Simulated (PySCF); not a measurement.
A calculated (BP86, PySCF 2.14, ANO-RCC-VTZP, the spin-free X2C one-electron Hamiltonian (Gaussian nucleus)) atom or ion has these occupied shells.

```
shell  electrons  orbital energy (eV)  rms radius, mean of both spins (bohr)
 1s α          1            -128088.8                                 0.0143
 1s β          1            -128088.8                                 0.0143
 2s α          1             -24356.6                                 0.0580
 2s β          1             -24356.6                                 0.0580
 2p α          3             -20128.0                                 0.0552
 2p β          3             -20128.0                                 0.0552
 3s α          1              -6252.2                                  0.148
 3s β          1              -6251.4                                  0.148
 3p α          3              -5084.0                                  0.154
 3p β          3              -5083.1                                  0.154
 3d α          5              -4052.3                                  0.142
 3d β          5              -4051.6                                  0.142
 4s α          1              -1647.9                                  0.318
 4s β          1              -1647.4                                  0.318
 4p α          3              -1264.0                                  0.343
 4p β          3              -1263.6                                  0.343
 4d α          5              -876.18                                  0.359
 4d β          5              -875.68                                  0.359
 4f α          7              -486.17                                  0.354
 4f β          7              -485.38                                  0.354
 5s α          1              -389.27                                  0.650
 5s β          1              -386.64                                  0.650
 5p α          3              -267.44                                  0.731
 5p β          3              -264.08                                  0.731
 5d α          5              -138.98                                  0.859
 5d β          5              -134.92                                  0.859
 6s α          1              -74.022                                   1.42
 6s β          1              -70.229                                   1.42
 6p α          3              -44.195                                   1.75
 6p β          3              -41.351                                   1.75
 5f α          7              -25.184                                   1.32
 7p α          1              -12.622                                   4.44
```

Question: Name the element and its charge.

Answer: Cm²⁺ (curium, charge +2), in [Rn] 5f7 7p1, high-spin 9P determinant (an excited configuration).
